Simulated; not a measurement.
Born–Oppenheimer molecular dynamics of CH6SZn (9 atoms, charge 0, multiplicity 1). It starts at the highest image of a converged band, a first-order saddle point between two minima.

Level of theory: RKS B3LYP-D4/def2-SVP.

| Item | Value |
| --- | --- |
| ensemble | NVE (velocity Verlet) |
| time step | 0.5 fs |
| steps asked | 200 |
| starting velocities drawn for | 100 K |
| seed | 11956 |

Frames 2.5 fs apart, positions in Å.

Velocities at 45.0 fs (Å/ps):

```
Zn 3.53 -3.93 -0.30
H 1.54 2.64 26.25
C -7.07 3.27 -5.03
H -50.29 40.41 -15.40
S -2.63 4.37 2.04
H -6.41 6.95 11.67
H 6.21 2.23 2.90
H -1.22 20.02 -12.36
H -10.89 4.69 1.69
```

```xyz
9
Properties=species:S:1:pos:R:3 time_fs=45.0 energy_less_start_eV=-0.426 T=570
Zn 0.205 -0.293 0.334
H 1.065 -0.534 1.612
C -0.002 -0.885 -1.564
H -0.661 1.674 2.729
S -1.244 1.728 1.536
H -0.921 -1.474 -1.760
H 0.084 -0.112 -2.320
H 0.845 -1.572 -1.604
H -0.317 2.598 1.079
9
Properties=species:S:1:pos:R:3 time_fs=47.5 energy_less_start_eV=-0.367 T=506
Zn 0.214 -0.303 0.333
H 1.067 -0.524 1.682
C -0.021 -0.877 -1.574
H -0.768 1.770 2.728
S -1.251 1.739 1.540
H -0.936 -1.454 -1.732
H 0.101 -0.095 -2.326
H 0.853 -1.532 -1.645
H -0.343 2.614 1.081
9
Properties=species:S:1:pos:R:3 time_fs=50.0 energy_less_start_eV=-0.399 T=540
Zn 0.223 -0.314 0.332
H 1.054 -0.505 1.741
C -0.040 -0.866 -1.579
H -0.829 1.858 2.824
S -1.261 1.750 1.541
H -0.959 -1.440 -1.715
H 0.108 -0.067 -2.344
H 0.865 -1.512 -1.699
H -0.360 2.642 1.077
9
Properties=species:S:1:pos:R:3 time_fs=52.5 energy_less_start_eV=-0.318 T=452
Zn 0.233 -0.325 0.332
H 1.020 -0.479 1.768
C -0.053 -0.852 -1.583
H -0.881 1.937 2.912
S -1.271 1.762 1.541
H -0.989 -1.430 -1.716
H 0.086 -0.051 -2.346
H 0.848 -1.499 -1.755
H -0.374 2.675 1.074
9
Properties=species:S:1:pos:R:3 time_fs=55.0 energy_less_start_eV=-0.400 T=542
Zn 0.244 -0.336 0.332
H 0.967 -0.449 1.761
C -0.063 -0.837 -1.585
H -0.948 1.998 2.905
S -1.281 1.774 1.544
H -1.004 -1.412 -1.730
H 0.034 -0.044 -2.331
H 0.795 -1.492 -1.806
H -0.396 2.702 1.081
9
Properties=species:S:1:pos:R:3 time_fs=57.5 energy_less_start_eV=-0.468 T=617
Zn 0.255 -0.348 0.332
H 0.906 -0.419 1.732
C -0.073 -0.821 -1.584
H -1.022 2.040 2.820
S -1.290 1.788 1.548
H -1.004 -1.381 -1.750
H -0.038 -0.017 -2.319
H 0.738 -1.503 -1.853
H -0.426 2.722 1.097
9
Properties=species:S:1:pos:R:3 time_fs=60.0 energy_less_start_eV=-0.366 T=505
Zn 0.266 -0.360 0.331
H 0.854 -0.394 1.714
C -0.083 -0.805 -1.581
H -1.078 2.081 2.778
S -1.301 1.802 1.551
H -1.013 -1.349 -1.766
H -0.114 0.034 -2.313
H 0.698 -1.527 -1.902
H -0.455 2.746 1.114
9
Properties=species:S:1:pos:R:3 time_fs=62.5 energy_less_start_eV=-0.425 T=569
Zn 0.277 -0.372 0.330
H 0.824 -0.375 1.732
C -0.092 -0.788 -1.578
H -1.104 2.137 2.848
S -1.314 1.816 1.550
H -1.047 -1.324 -1.766
H -0.175 0.076 -2.290
H 0.663 -1.534 -1.949
H -0.475 2.781 1.125
9
Properties=species:S:1:pos:R:3 time_fs=65.0 energy_less_start_eV=-0.386 T=527
Zn 0.288 -0.385 0.328
H 0.817 -0.363 1.783
C -0.104 -0.772 -1.578
H -1.123 2.183 2.922
S -1.327 1.830 1.548
H -1.084 -1.295 -1.741
H -0.208 0.100 -2.244
H 0.623 -1.502 -1.990
H -0.492 2.821 1.132
9
Properties=species:S:1:pos:R:3 time_fs=67.5 energy_less_start_eV=-0.436 T=582
Zn 0.300 -0.398 0.326
H 0.821 -0.361 1.836
C -0.120 -0.758 -1.578
H -1.148 2.194 2.908
S -1.341 1.846 1.549
H -1.105 -1.257 -1.690
H -0.216 0.129 -2.198
H 0.592 -1.447 -2.030
H -0.517 2.853 1.140
9
Properties=species:S:1:pos:R:3 time_fs=70.0 energy_less_start_eV=-0.494 T=646
Zn 0.311 -0.411 0.325
H 0.827 -0.370 1.861
C -0.139 -0.745 -1.576
H -1.177 2.177 2.824
S -1.354 1.863 1.552
H -1.122 -1.219 -1.624
H -0.209 0.185 -2.167
H 0.587 -1.397 -2.078
H -0.552 2.873 1.150
9
Properties=species:S:1:pos:R:3 time_fs=72.5 energy_less_start_eV=-0.425 T=570
Zn 0.323 -0.425 0.324
H 0.830 -0.389 1.846
C -0.159 -0.729 -1.572
H -1.194 2.159 2.788
S -1.369 1.881 1.553
H -1.155 -1.193 -1.562
H -0.201 0.242 -2.134
H 0.588 -1.353 -2.123
H -0.586 2.894 1.155
```

Of the whole run (100 fs, mean temperature of the second half 631 K): The conserved energy stayed within 0.11 meV per atom of its start (net change -0.065 meV per atom), so the integration is sound. The kinetic energy rose, since the run started high on the potential surface and went downhill. It ends in pieces (CH4Zn + H2S), so much of that is their flight and rotation, not heat. A run of 0.1 ps of so small a system gives no equilibrium averages. The orbitals stay closed-shell, which can raise the energy where a bond breaks towards radicals; this wasn't checked here.

The run took 3 min on 2 threads of AMD EPYC 9R45 96-Core Processor (Zen 5) (shared host), peak memory 0.21 GiB.
